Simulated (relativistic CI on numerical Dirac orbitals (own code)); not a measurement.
Radial Dirac CI calculation of Nb XXXIII.

Command:

```sh
python run_levels.py task.json out
```

Input:

```
atom Nb  Z=41  charge=32  electrons=9
nucleus A=93  rms_radius_fm=4.3240
hamiltonian dirac-coulomb  breit=on  qed=on  c_scale=1
orbitals kli  potential=per-configuration
slater_scale 0.5
correlation none
mixing on
grid step=0.0125 r_max=3.7
scf mixing=0.4 start=previous max_iterations=150 tolerance=2e-08 node_fill=0.05
configurations
  [He] 2s2 2p5
  [He] 2s 2p6
  [He] 2p6 3s
end
```

Output:

```
SCF 1: [He] 2s2 2p5
 iter      energy (Ha)   residual   last orbital (Ha)
    1     -2917.178327   2.99e+00   -137.87017
    2     -2925.097384   1.67e+00   -144.62912
    3     -2929.004263   2.21e-02   -154.26335
    4     -2929.004595   3.01e-03   -154.09048
    5     -2929.004540   1.14e-04   -154.05766
    6     -2929.004537   1.18e-06   -154.05881
    7     -2929.004537   3.16e-07   -154.05882
    8     -2929.004537   2.60e-10   -154.05882
SCF 2: [He] 2s 2p6
 iter      energy (Ha)   residual   last orbital (Ha)
    1     -2918.638246   6.83e-02   -154.05882
    2     -2918.641729   3.96e-02   -153.69805
    3     -2918.643256   1.47e-03   -153.19077
    4     -2918.643263   6.23e-04   -153.19663
    5     -2918.643265   2.75e-06   -153.19969
    6     -2918.643265   1.66e-07   -153.19970
    7     -2918.643265   4.38e-09   -153.19970
SCF 3: [He] 2p6 3s
 iter      energy (Ha)   residual   last orbital (Ha)
    1     -2821.423589   6.23e-02    -68.33330
    2     -2821.435588   3.74e-02    -68.11481
    3     -2821.443534   3.42e-03    -67.78268
    4     -2821.443382   2.78e-05    -67.77841
    5     -2821.443381   5.36e-06    -67.77833
    6     -2821.443381   1.77e-08    -67.77830
orbital energies (Ha): 1s -764.9927  2s -164.4146  2p1/2 -157.8275  2p3/2 -154.0588
configuration averages (Ha): Dirac-Coulomb, Breit, QED
  2s2 2p5                      -2929.004537    1.765169    1.463657
  2s 2p6                       -2918.643265    1.801614    1.385987
  2p6 3s                       -2821.443381    1.723970    1.326436
levels: no., configuration, term, J, E (cm-1), weight
   1 2s2 2p5                2P*  3/2              0.0  1.00
   2 2s2 2p5                2P*  1/2         796575.8  1.00
   3 2s 2p6                 2S   1/2        2530465.0  1.00
   4 2p6 3s                 2S   1/2       23833208.4  1.00
lowest total energy -2926.985541 Ha
end: converged
```

Against the reference input this run has: Slater scale 0.5, start potential previous. The reference run ends at -2926.985018 Ha with Breit and QED terms.
